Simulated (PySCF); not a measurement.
C2H10AlNO, singlet, geometry from GFN2-xTB (such geometries of metal compounds can be far from the true shape).

Input for PySCF:
```python
from pyscf import gto, scf

mol = gto.Mole()
mol.atom = '''
    Al   -0.017751    0.218587    0.203416
    C     1.980901    0.423906    0.237703
    H     2.514114   -0.501081    0.468919
    H     2.284842    1.137487    1.008284
    H     2.407000    0.803922   -0.696250
    C    -0.886596   -1.012217    1.533471
    H    -1.884472   -1.356078    1.243148
    H    -1.018220   -0.516488    2.498908
    H    -0.298111   -1.908670    1.743053
    O    -0.909872    1.483150   -0.389404
    H    -1.386625    2.265528   -0.618798
    N    -0.157730   -1.051423   -1.495277
    H    -1.136488   -1.249245   -1.671427
    H     0.337748   -1.925161   -1.366945
    H     0.228237   -0.567218   -2.298179
'''
mol.basis = 'pcseg-0'
mol.charge = 0
mol.spin = 0
mol.verbose = 4
mol.max_memory = 1800
mol.build()

mf = scf.RHF(mol)
mf = mf.density_fit(auxbasis='def2-universal-jkfit')
mf.kernel()
```

**Question.** What total energy does DF-HF/pcseg-0 run with PySCF give?

**Answer.** -452.0024 Eh

**Question.** Give the HOMO energy at the level DF-HF/pcseg-0.

**Answer.** -9.61 eV

**Question.** Predict the number of basis functions from DF-HF/pcseg-0.

**Answer.** 69

**Question.** Estimate the nuclear repulsion energy that DF-HF/pcseg-0 returns for this input.

**Answer.** 239.8255 Eh

**Question.** Give the dipole moment at the level DF-HF/pcseg-0.

**Answer.** 4.87 D

**Question.** What is the computed Mulliken (on the basis functions themselves) charges in atom order (DF-HF/pcseg-0)?

**Answer.** Al1 1.98, C2 -1.32, H3 0.20, H4 0.21, H5 0.19, C6 -1.32, H7 0.19, H8 0.21, H9 0.20, O10 -1.07, H11 0.42, N12 -0.99, H13 0.37, H14 0.36, H15 0.37
